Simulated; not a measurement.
Zn2+, configuration [Ar] 3d10.

All-electron calculation, scalar-relativistic Kohn-Sham, PBE, spin-unpolarised, spherical densities, point nucleus. Program: a radial shooting solver on a logarithmic mesh with Libxc functionals.

Energy parts (Ry):
| part | energy |
|---|---|
| total | -3589.95524 |
| kinetic | 3647.17525 |
| electron-nucleus | -8608.32869 |
| Hartree | 1513.35346 |
| exchange-correlation | -142.15527 |

Orbitals (lengths in bohr, moments of r in powers of bohr; r(max) is where P^2 peaks):
| orbital | occ. | eigenvalue (Ry) | <r> | <1/r> | r(max) | <r^2> |
|---|---|---|---|---|---|---|
| 1s | 2 | -701.6752 | 0.05031 | 30.23 | 0.03291 | 0.003405 |
| 2s | 2 | -86.64415 | 0.2262 | 6.587 | 0.1892 | 0.06035 |
| 2p | 6 | -75.30615 | 0.1983 | 6.462 | 0.1521 | 0.04820 |
| 3s | 2 | -11.03313 | 0.6817 | 2.087 | 0.5884 | 0.5371 |
| 3p | 6 | -7.66650 | 0.7139 | 1.932 | 0.5927 | 0.6021 |
| 3d | 10 | -2.26788 | 0.8803 | 1.531 | 0.5671 | 1.020 |

The highest occupied level is 3d at -30.856 eV. For comparison, the ionisation energy in NIST's Atomic Spectra Database is 39.723 eV (measured). In exact Kohn-Sham theory the highest level is minus the ionisation energy, but local and semilocal functionals leave it too shallow, through self-interaction and a potential that decays too fast; potentials with the right tail come closer. The density falls to 0.001 e/bohr^3 at r = 2.89 bohr. Summed over all electrons, <r^2> = 15.31 bohr^2, which gives a Langevin (diamagnetic) susceptibility term of -12.1 x 10^-6 cm^3/mol.

Run on one thread of a shared host, so times are rough (Arm Neoverse V2): 0.08 s of CPU time, 0.08 s wall, 15 iterations on 2476 mesh points.
